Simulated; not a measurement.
```yaml
crystal:
  periodic: [false, false, false]
  atoms:
    - {symbol: Ni, position_ang: [-0.002058, -0.000012, -0.003481]}
    - {symbol: Cl, position_ang: [2.193891, 0.010122, 0.014796]}
    - {symbol: N, position_ang: [-0.009827, 1.844962, -0.002169]}
    - {symbol: C, position_ang: [-0.012412, 2.996312, -0.001886]}
    - {symbol: C, position_ang: [-0.014718, 4.448883, -0.002911]}
    - {symbol: H, position_ang: [-0.127704, 4.823188, 1.025923]}
    - {symbol: H, position_ang: [-0.851702, 4.823579, -0.611313]}
    - {symbol: H, position_ang: [0.931765, 4.826933, -0.417997]}
    - {symbol: Cl, position_ang: [-2.197862, -0.010148, -0.021547]}
    - {symbol: N, position_ang: [0.006439, -1.844982, -0.003428]}
    - {symbol: C, position_ang: [0.011246, -2.996319, 0.000264]}
    - {symbol: C, position_ang: [0.017300, -4.448867, 0.006325]}
    - {symbol: H, position_ang: [-0.025996, -4.827146, -1.026340]}
    - {symbol: H, position_ang: [-0.855321, -4.826628, 0.560329]}
    - {symbol: H, position_ang: [0.936959, -4.819888, 0.483424]}
basis:
  gaussian: {orbitals: 6-31G, nuclear_model: gaussian}
total_charge: 1
magnetization: {spin_polarized: false, initial_magnetization: 1}
hamiltonian: {xc: {name: revPBE0}, dispersion: d3bjatm}
scf: {omitted_lower_state_checks: [starts]}
```

```sh
$ dft run in.yaml --threads 4 --pin off --events-out ev --progress --plain --max-ram 8704MiB
```

It prints (some lines left out):

```
Functional definition: revPBE0
1524 factors; integrals over basis functions are off by at most 2.2e-4 eV
mean field evaluation 1: about -73264.0613 eV, gradient 1.2e2 eV
mean field evaluation 2: about -73264.5046 eV, gradient 1.2e2 eV
mean field evaluation 4: about -73221.9340 eV, gradient 1.8e2 eV
mean field evaluation 8: about -73287.6619 eV, gradient 1.3e0 eV
mean field evaluation 16: about -73288.5471 eV, gradient 9.7e-3 eV
mean field evaluation 32: about -73288.5471 eV, gradient 2.1e-4 eV
mean field -73288.54709113 eV, -2693.3044288375 hartree, gradient 2.8e-6 eV, S^2 0.750000; 0 other end points of the search recorded, 0 dependent functions left out
reference -73288.54714184 eV, -2693.3044307012 hartree; 53, 52 occupied and 68, 69 virtual orbitals, 1524 factors
Total energy: -73289.41362964 eV, -2693.3362735403 hartree
Checks for a lower state left out: starts
```

Run time 8 s (4 threads of Intel Xeon 6975P-C on a shared host).

The 6-31G sets use Cartesian d functions.

With spin_polarized false and unpaired electrons the run is restricted open-shell.
